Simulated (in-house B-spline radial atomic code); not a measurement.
# Solving the quasi-particle equation for 7p up of Lv+

Configuration [Rn] 5f14 6d10 7s2 7p3, highest spin, start PBE0, empty levels kept to 2666.67 hartree. Computed with a B-spline radial code for spherical atoms: all electrons, scalar-relativistic (spin-free one-electron X2C), finite nucleus, each spin shell either full or empty, empty states to l = 9 with an (l + 1/2)⁻⁴ tail; G0W0 by contour deformation at full frequency.

The configuration is carried over from the isoelectronic series.

Without the two-electron picture change, the correlation of inner shells comes somewhat too large for so heavy an element.

Spin-orbit coupling, left out, splits p levels strongly here.

Spin-orbit coupling splits this shell strongly; the level is its average.

At the mean-field level ε = -14.066 eV the matrix elements are Σx = -16.848 eV, v_xc = -14.27 eV and Σc(ε) = -0.728 eV, and the slope of the correlation self-energy is dΣc/dω = -0.0617. The quasi-particle energy solves E = ε + Σx − v_xc + Σc(E).

Question: What does the linearised equation give?

Answer: Z = 1/(1 − dΣc/dω) = 1/1.0617 = 0.9419. The first-order shift is Σx − v_xc + Σc(ε) = -16.848 − (-14.27) + (-0.728) = -3.306 eV, so E ≈ ε + Z × shift = -14.066 + 0.9419 × (-3.306) = -17.180 eV.

Question: How does that compare with the full solution and with static screening?

Answer: Solving the equation at full frequency dependence gives E = -17.163 eV, where Σc = -0.519 eV and the weight is 0.931; the linearised value is off by 17 meV. Leaving Z out would give -17.372 eV. Static COHSEX puts -2.040 eV in place of Σc and gives -18.684 eV, 1.52 eV deeper.

Run time: the run behind this needed 9.7 s (wall time) on one thread of Arm Neoverse V1. The host was shared with other jobs, which can slow a run.
